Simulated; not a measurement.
Geometry optimisation, DFT PBE-D3(BJ), scalar-relativistic, plane waves, PAW.

input.yaml

```yaml
crystal:
  lattice:
    - [7.67918, 0.0, 0.0]
    - [3.83959, 6.650365, 0.0]
    - [0.0, 0.0, 17.418765]
  atoms:
    - { symbol: H, position: [0.16666666, 0.16666666, 0.05740935] }
    - { symbol: H, position: [0.66666664, 0.16666666, 0.05740935] }
    - { symbol: H, position: [0.16666666, 0.66666663, 0.05740935] }
    - { symbol: H, position: [0.66666664, 0.66666663, 0.05740935] }
    - { symbol: Si, position: [0.16666666, 0.16666666, 0.14352338] }
    - { symbol: Si, position: [0.66666664, 0.16666666, 0.14352338] }
    - { symbol: Si, position: [0.16666666, 0.66666663, 0.14352338] }
    - { symbol: Si, position: [0.66666664, 0.66666663, 0.14352338] }
    - { symbol: Si, position: [-0.16666666, 0.33333332, 0.18851813] }
    - { symbol: Si, position: [0.33333332, 0.33333332, 0.18851813] }
    - { symbol: Si, position: [-0.16666666, 0.83333329, 0.18851813] }
    - { symbol: Si, position: [0.33333332, 0.83333329, 0.18851813] }
    - { symbol: Si, position: [-0.16666666, 0.33333332, 0.32350238] }
    - { symbol: Si, position: [0.33333332, 0.33333332, 0.32350238] }
    - { symbol: Si, position: [-0.16666666, 0.83333329, 0.32350238] }
    - { symbol: Si, position: [0.33333332, 0.83333329, 0.32350238] }
    - { symbol: Si, position: [0.0, 0.0, 0.36849713] }
    - { symbol: Si, position: [0.49999998, 0.0, 0.36849713] }
    - { symbol: Si, position: [0.0, 0.49999997, 0.36849713] }
    - { symbol: Si, position: [0.49999998, 0.49999997, 0.36849713] }
    - { symbol: C, position: [0.33333332, 0.33333332, 0.4333697], spin: 1.0 }
    - { symbol: F, position: [-0.1111111, 0.55555553, 0.45748163] }
    - { symbol: F, position: [0.41340151, 0.13459446, 0.45630474] }
    - { symbol: F, position: [0.45200807, 0.41339685, 0.45630474] }
magnetization:
  spin_polarized: true
basis:
  ecutwfc: 420.0
kpoints:
  mp_grid: { grid: [2, 2, 1] }
hamiltonian:
  xc: pbe
  dispersion: d3bj
  pseudopotentials: { kind: paw, paw: { folder: soft_1 } }
scf:
  occupations: { method: gaussian, width: 0.05 }
  lower_state_search: "off"
relax:
  f_tol: 0.03
  max_steps: 60
  adjacent_minimum: "off"
  constraints: [{ sites: [0, 1, 2, 3, 4, 5, 6, 7] }]
```

Launched with:

```bash
$ dft run input.yaml --threads 2 --pin off --max-ram 5120MiB --backend cpu --events-out ev --progress --plain --runs-dir out
```

Problem. Where does it end, and by what steps?

Solution. The run was cut off at its time limit. The force dipped under the threshold on the way, but the program's further checks kept it going. Limits of this set-up: coarse k mesh, thin slab, slab without dipole correction, a typed lattice constant that wasn't relaxed here. After 27 steps the energy has fallen by 4.310 eV; F23 moved furthest, 1.84 Å. Parted: Si10–Si14 (2.35 → 3.27 Å), Si20–F24 (1.78 → 3.92 Å), C21–F23 (1.39 → 2.78 Å). Joined: Si10–Si20 (3.84 → 2.45 Å).

| step | energy less start (eV) | largest force component (eV/Å) | accepted |
| --- | --- | --- | --- |
| 0 | 0.0000 | 4.081 | yes |
| 1 | -1.4936 | 2.096 | yes |
| 2 | -2.2626 | 0.936 | yes |
| 3 | -2.5739 | 0.456 | yes |
| 4 | -2.6384 | 0.475 | yes |
| 5 | -2.6499 | 0.208 | yes |
| 6 | -2.6581 | 0.128 | yes |
| 7 | -2.6675 | 0.037 | yes |
| 8 | -2.6683 | 0.027 | yes |
| 9 | -2.6685 | 0.029 | yes |
| 10 | -2.6707 | 0.111 | yes |
| 11 | -2.6376 | 1.081 | no |
| 12 | -2.6818 | 0.224 | yes |
| 13 | -2.7291 | 0.419 | yes |
| 14 | -2.7951 | 0.792 | yes |
| 15 | -2.9572 | 1.461 | yes |
| 16 | -3.2361 | 0.615 | yes |
| 17 | -3.3734 | 0.469 | yes |
| 18 | -3.4835 | 0.272 | yes |
| 19 | -3.5386 | 0.255 | yes |
| 20 | -3.5341 | 0.682 | no |
| 21 | -3.5634 | 0.184 | yes |
| 22 | -3.6010 | 0.272 | yes |
| 23 | -3.6739 | 0.480 | yes |
| 24 | -3.8550 | 0.546 | yes |
| 25 | -3.9752 | 1.295 | yes |
| 26 | -4.1748 | 0.271 | yes |
| 27 | -4.3105 | 0.339 | yes |

```xyz
24
Lattice="7.6792 0.0000 0.0000 3.8396 6.6504 0.0000 0.0000 0.0000 17.4188" Properties=species:S:1:pos:R:3
H 1.920 1.108 1.000
H 5.759 1.108 1.000
H 3.840 4.434 1.000
H 7.679 4.434 1.000
Si 1.920 1.108 2.500
Si 5.759 1.108 2.500
Si 3.840 4.434 2.500
Si 7.679 4.434 2.500
Si -0.015 2.197 3.240
Si 3.961 2.284 3.369
Si 1.908 5.532 3.276
Si 5.742 5.540 3.236
Si -0.376 1.923 5.541
Si 3.396 1.985 6.571
Si 1.776 5.430 5.619
Si 5.348 5.371 5.535
Si -0.237 -0.158 6.691
Si 3.515 -0.478 6.503
Si 1.317 3.224 6.484
Si 5.152 2.955 5.397
C 3.596 1.833 8.394
F 1.074 3.401 8.087
F 3.554 -0.932 8.074
F 4.669 1.827 9.120
```

Run time: 24 min on 2 threads of Intel(R) Xeon(R) Processor @ 2.50GHz (Skylake/Cascade Lake) (shared host), peak memory 1.5 GiB.
